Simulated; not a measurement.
# Abstraction of H: C3H6Te + CH2N → C3H5Te + CH3N

Gas-phase species: C3H6Te `C=CC[TeH]`, singlet; CH2N `C=[N]`, doublet; C3H5Te `C=CC[Te]`, doublet; CH3N (methanimine) `C=N`, singlet. A radical takes H: the energy is the difference in strength between the Te–H bond broken and the N–H bond made.

Shapes, held fixed at every level: PBE0-D4/def2-TZVP. Flexible molecules stand in one conformer, not always the lowest. Programs: an electronic-structure code. The zero-point and thermal change to 298 K, harmonic and unscaled (PBE0-D4/def2-TZVP), is +18.5 kJ/mol.

```
                level                    kind  ΔH(298 K) (kJ/mol) core time (sum over the molecules)
          HF/def2-SVP            Hartree–Fock               -47.4                                  –
    PBE-D4/def2-TZVPP                     GGA               -70.1                               35 s
  B3LYP-D4/def2-TZVPP           global hybrid               -68.6                               60 s
  BHLYP-D4/def2-TZVPP           global hybrid               -67.5                               44 s
   PBE0-D4/def2-TZVPP           global hybrid               -71.1                               41 s
r2SCAN0-D4/def2-TZVPP           global hybrid               -64.9                               59 s
   wB97X-V/def2-TZVPP  range-separated hybrid               -70.3                               92 s
    B2PLYP/def2-TZVPP           double hybrid               -75.2                               63 s
```

B2PLYP/def2-TZVPP gives ΔH(298 K) = -75.2 kJ/mol; the levels span -75.2 to -47.4. The median of the levels is -69.3. No measured value is set beside it here. Spin contamination: CH2N (⟨S²⟩ up to 0.93). Open shells run unrestricted. For atoms past krypton def2 sets carry core potentials with scalar relativity. Outer-core shells of Te are correlated, in sets that cover them unevenly. B2PLYP/def2-TZVPP lies outside the range of the other correlated levels here, so it shouldn't be taken on trust. Core time is wall time times threads, on shared x86 and Arm servers, and rough.

Cost: 36 timed runs behind this (inputs of 4 to 10 atoms) needed 0.6 s to 2.5 min of wall time each (median 2.8 s), on 2 to 4 threads of AMD EPYC 7R13 or Arm Neoverse V2 (where recorded). For example: PBE0-D4/def2-TZVPP single point (4 runs), 0.8 to 9.5 s each; BHLYP-D4/def2-TZVPP single point (4 runs), 0.85 to 12 s each; r2SCAN0-D4/def2-TZVPP single point (4 runs), 1.3 to 19 s each; PBE0-D4/def2-TZVP vibrational analysis (4 runs), 4.1 s to 2.5 min each. This isn't a like-for-like benchmark. Some hosts were shared, so the times are rough. The program was a development build.
